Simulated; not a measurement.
One change: `BNC(=O)S` becomes `[CH3][AlH][C](=O)S`.

PBE0-D4/def2-TZVP geometries, multiplicity 1. Each molecule was computed in one conformer, which needn't be the lowest.

| property | `BNC(=O)S` |
| --- | --- |
| HOMO energy (B3LYP/def2-TZVPP) / eV | -7.86 |
| HOMO energy (PBE0/def2-TZVPP) / eV | -8.10 |
| LUMO energy (PBE/def2-TZVPP) / eV | -2.41 |
| LUMO energy (ωB97M-V/def2-TZVPP) / eV | 0.58 |
| LUMO energy (B3LYP/def2-TZVPP) / eV | -1.65 |
| size of the dipole moment (B3LYP/def2-TZVPP) / D | 2.43 |

(1) What does the change do to each property? (An estimate is asked.)

Results:

(1) Computed: 
```tsv
property	`[CH3][AlH][C](=O)S`	shift
HOMO energy (B3LYP/def2-TZVPP) / eV	-6.50	1.36
HOMO energy (PBE0/def2-TZVPP) / eV	-6.70	1.40
LUMO energy (PBE/def2-TZVPP) / eV	-3.07	-0.66
LUMO energy (ωB97M-V/def2-TZVPP) / eV	-0.46	-1.04
LUMO energy (B3LYP/def2-TZVPP) / eV	-2.47	-0.82
size of the dipole moment (B3LYP/def2-TZVPP) / D	3.64	1.21
```

With PBE0 the HOMO rises by 1.40 eV and the LUMO falls by 0.82 eV, so the gap narrows by about 2.22 eV. PBE moves the HOMO by 1.31 eV and ωB97M-V by 1.44 eV. Dipoles are sizes alone; their direction can turn.

B3LYP here is the variant with VWN-RPA as its local correlation; programs differ in this.

Positive LUMOs are unbound, so they and the gaps depend on the basis.

Wall times of runs on species here (9 to 10 atoms): PBE0-D4/def2-TZVPP single point (2 runs), 2.2 to 3.1 s each on 2 to 4 threads; PBE0-D4/def2-TZVP vibrational analysis, 1.7 min on 2 threads. They ran on Arm Neoverse V1 or Intel Xeon Platinum 8559C. The hosts were shared with other jobs. The program was a development build.
